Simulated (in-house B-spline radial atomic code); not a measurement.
Binding energies in U⁷⁵⁺

NIST's tabulated ground configuration is [Ne] 3s2 3p5; each binding energy is the energy of the ion with one electron taken from that subshell, relaxed, less that of the parent. Method: Dirac-Hartree-Fock, average of configuration, Fermi nucleus of rms radius 5.8571 fm. Calculated with a radial B-spline atomic code at the basis-set limit. Energies include first-order Breit, QED and recoil terms.

```json
{"subshell": "1s", "X-ray name": "K", "binding energy (eV)": "122366", "-ε (eV)": "123141.4", "relaxation (eV)": "39.4"}
{"subshell": "2s", "X-ray name": "L1", "binding energy (eV)": "28281.5", "-ε (eV)": "28392.6", "relaxation (eV)": "8.4"}
{"subshell": "3s", "X-ray name": "M1", "binding energy (eV)": "11197.4", "-ε (eV)": "11224.6", "relaxation (eV)": "1.0"}
{"subshell": "3p", "X-ray name": "M2,3", "binding energy (eV)": "10221.9", "-ε (eV)": "10240.6", "relaxation (eV)": "1.1"}
```

Relaxation = -ε minus the binding energy without Breit, QED and recoil terms.

Task: What does it cost to remove two 1s electrons?

Result: 246890 eV, which is 2156 eV more than the two single binding energies together.

Run times: 12 timed runs behind this needed 0.18 to 0.43 s of wall time each (median 0.2 s), on one thread (processor not recorded).
